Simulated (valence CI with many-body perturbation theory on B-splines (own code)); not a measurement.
## Ra VII: what each term of the Hamiltonian does

Calculated by relativistic CI+MBPT: four valence electrons over a frozen Dirac-Fock core [Xe] 4f14 5d10, radial functions for each j: 11 s, 11 p, 9 d, 7 f, 5 g, 2 h, 1 i, with the one-electron correlation potential Σ1, the two-electron term Σ2, the three-electron term Σ3, Breit, model QED; selected CI, second order for the rest, scaled by the run's own slope (own B-spline code, finite nucleus).

With an open or low-lying f shell, different configurations can be misplaced against each other by up to about 5,000 cm⁻¹. No measured spectrum was set against this ion. As an estimate, levels hold to about 250 cm⁻¹ or 0.2 % of their energy and the worst to 1 %, as in measured heavy ions of charge 2 to 7; those with d or f electrons hold less well. Core correlation moves these levels by up to 16000 cm⁻¹, and in measured spectra 5 to 20 % of such shifts remained as error; rates that hang on mixing are uncertain with them. The list stops below the first excitations out of the core.

Each rung adds one term. CI alone is the Dirac-Coulomb CI over the frozen core; QED comes last and gives the full result, which names the levels. Energies are above (6s^2 6p1/2^2) J=0 on the same rung, in cm⁻¹.

Levels are named by their leading jj configuration (3d3/2^4 stands for four electrons in 3d with j = 3/2), which in mixed levels can hold well under half, so a name can repeat and another be missing. Letters in brackets count levels of one name in rising energy.

| Level | CI alone | Σ1 | Σ2 | Σ3 | Breit | QED | Full |
| --- | --- | --- | --- | --- | --- | --- | --- |
| (6s^2 6p1/2 6p3/2) J=1 | 49709 | +2250 | +841 | +226 | -623 | +56 | 52460 |
| (6s^2 6p1/2 6p3/2) J=2 | 56132 | +2343 | +486 | +329 | -639 | +53 | 58704 |
| (6s^2 6p3/2^2) J=2 | 111415 | +4643 | +1350 | +385 | -1269 | +88 | 116612 |
| (6s^2 6p3/2^2) J=0 | 128386 | +4827 | +568 | +100 | -1256 | +73 | 132699 |
| (6s 6p1/2^2 6p3/2) J=2 | 166678 | +4570 | +4770 | +163 | -303 | -740 | 175138 |
| (5f5/2 6s^2 6p1/2) J=3 | 200372 | +2813 | -6920 | +28 | -1408 | -147 | 194738 |
| (6s 6p1/2^2 6p3/2) J=1 | 189657 | +5178 | +1395 | +130 | -345 | -693 | 195321 |
| (5f7/2 6s^2 6p1/2) J=3 | 207118 | +3549 | -7229 | +90 | -1525 | -132 | 201872 |
| (5f5/2 6s^2 6p1/2) J=2 | 209844 | +2951 | -7181 | -221 | -1431 | -146 | 203816 |
| (5f7/2 6s^2 6p1/2) J=4 | 208969 | +3594 | -6591 | -264 | -1545 | -130 | 204034 |
| (6s 6p1/2 6p3/2^2) J=2 [a] | 210694 | +6803 | +5474 | +367 | -874 | -595 | 221870 |
| (6s^2 6p1/2 6d3/2) J=2 | 216295 | +8190 | +1500 | +562 | -879 | -92 | 225576 |
| (6s 6p1/2 6p3/2^2) J=3 | 222386 | +7316 | +3968 | +408 | -937 | -482 | 232658 |
| (6s^2 6p1/2 6d3/2) J=1 | 240142 | +7781 | -3790 | +139 | -805 | -182 | 243286 |
| (6s^2 6p1/2 6d5/2) J=2 | 241853 | +8346 | -1088 | +417 | -959 | -219 | 248350 |
| (6s^2 6p1/2 6d5/2) J=3 | 241330 | +8523 | -480 | +456 | -984 | -231 | 248613 |
| (6s 6p1/2 6p3/2^2) J=0 | 239930 | +7095 | +3242 | +174 | -900 | -672 | 248870 |
| (5f5/2 6s^2 6p3/2) J=3 | 256199 | +5201 | -5960 | +324 | -2055 | -113 | 253597 |
| (6s 6p1/2 6p3/2^2) J=1 [a] | 249326 | +7717 | +704 | +161 | -954 | -591 | 256363 |

The middle columns are the shifts that each term adds.

Problem. How does the ionisation energy move along the ladder, and which term matters most?

Solution. CI alone 82.716, + Σ1 84.474, + Σ2 84.127, + Σ3 84.125, + Breit 84.009, + QED 84.014 eV. The largest step is Σ1, 1.758 eV. NIST lists 82 ± 2 eV (theoretical).

Timing: the run behind this needed 7 min (wall time) on one thread of Intel Xeon at 2.3 GHz. The host was shared with other jobs, which can slow a run.
